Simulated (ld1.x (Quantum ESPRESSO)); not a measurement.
## V ultrasoft: all-electron and pseudo phase curves

- Element: V (Z = 23)
- Generator: ld1.x (Quantum ESPRESSO) 7.5
- Type: ultrasoft
- Functional: PBE
- Relativity: non-relativistic
- Frozen core: [Ne] 3s2
- Valence charge: 11
- Reference configuration: 3p6 3d2 4s0 4p0 (charge +3)
- Partial waves: 4s (bound, empty): rcut 2.05, rcutus 2.35 bohr; 4s channel at -1.5 Ry: rcut 2.05, rcutus 2.35 bohr; 3p (bound): rcut 1.30, rcutus 1.65 bohr; 4p (bound, empty): rcut 1.30, rcutus 1.65 bohr; 3d (bound): rcut 1.90, rcutus 2.25 bohr; 3d channel at -1.7 Ry: rcut 1.90, rcutus 2.25 bohr
- Local potential: all-electron potential smoothed inside 1.30 bohr (lloc = -2)
- Core correction: a·sin(br)/r model core, default radius (core density twice the valence density)
- Augmentation charge: built from norm-conserving waves at rcut, not smoothed further

The phase is arctan(r·u′/u) with u = r·R(r), unwrapped; energies in Ry, scanned from -8 to 5 Ry. A pole is an energy at which the radial function vanishes at the test radius. The pseudo phase is shifted by a multiple of π to meet the all-electron one at the reference energy, and phase errors are pseudo minus all-electron; the curves can meet again beyond the range given. Levels narrower than the energy grid can be missing from the lists of poles.

Task: For each channel, where are the poles, and over which energies does the pseudopotential scatter like the atom?

Result:

| channel | radius (bohr) | reference energy (Ry) | poles, all-electron | poles, pseudo | unbroken range about the reference energy with phases within 0.05 rad | phase error 1 Ry above the reference energy (rad) |
| --- | --- | --- | --- | --- | --- | --- |
| s | 2.54 | -2.03 | -7.52, 0.20 | 0.23 | -7.4 to 2.9 | +0.000 |
| p | 2.54 | -1.60 | -5.63, 1.12 | -5.63, 3.29 | not even at the reference energy | +0.584 |
| d | 2.54 | -2.73 | -2.58, 2.55 | -2.55 | -2.8 to -2.4 | +0.122 |

A Bessel basis up to 400 Ry misses an occupied level by 0.60 Ry, so cutoffs and ghosts were not judged.

Phases in the p channel:

```csv
E (Ry),all-electron,pseudo
-8.00,1.400,1.401
-7.76,1.396,1.397
-7.52,1.391,1.392
-7.28,1.386,1.387
-7.04,1.380,1.381
-6.80,1.372,1.373
-6.56,1.363,1.365
-6.32,1.350,1.352
-6.08,1.327,1.329
-5.84,1.243,1.246
-5.60,-1.631,-1.630
-5.36,-1.746,-1.743
-5.12,-1.774,-1.770
-4.88,-1.792,-1.787
-4.64,-1.808,-1.802
-4.40,-1.824,-1.816
-4.16,-1.841,-1.831
-3.92,-1.861,-1.848
-3.68,-1.883,-1.866
-3.44,-1.910,-1.888
-3.20,-1.944,-1.913
-2.96,-1.986,-1.944
-2.72,-2.043,-1.981
-2.48,-2.123,-2.029
-2.24,-2.240,-2.091
-2.00,-2.426,-2.176
-1.76,-2.734,-2.296
-1.52,-3.202,-2.474
-1.28,-3.699,-2.732
-1.04,-4.049,-3.098
-0.80,-4.261,-3.504
-0.56,-4.394,-3.841
-0.32,-4.482,-4.075
-0.08,-4.545,-4.231
0.16,-4.593,-4.339
0.40,-4.631,-4.416
0.64,-4.662,-4.473
0.88,-4.689,-4.518
1.12,-4.712,-4.553
1.36,-4.733,-4.583
1.60,-4.753,-4.607
1.84,-4.772,-4.628
2.08,-4.791,-4.646
2.32,-4.810,-4.662
2.56,-4.830,-4.676
2.80,-4.852,-4.689
3.04,-4.876,-4.701
3.28,-4.904,-4.712
3.52,-4.937,-4.723
3.76,-4.978,-4.732
4.00,-5.032,-4.742
4.24,-5.105,-4.751
4.48,-5.213,-4.760
4.72,-5.385,-4.769
4.96,-5.681,-4.778
```

Cost: the run behind this took 1.1 s of wall time on one thread (processor not recorded).
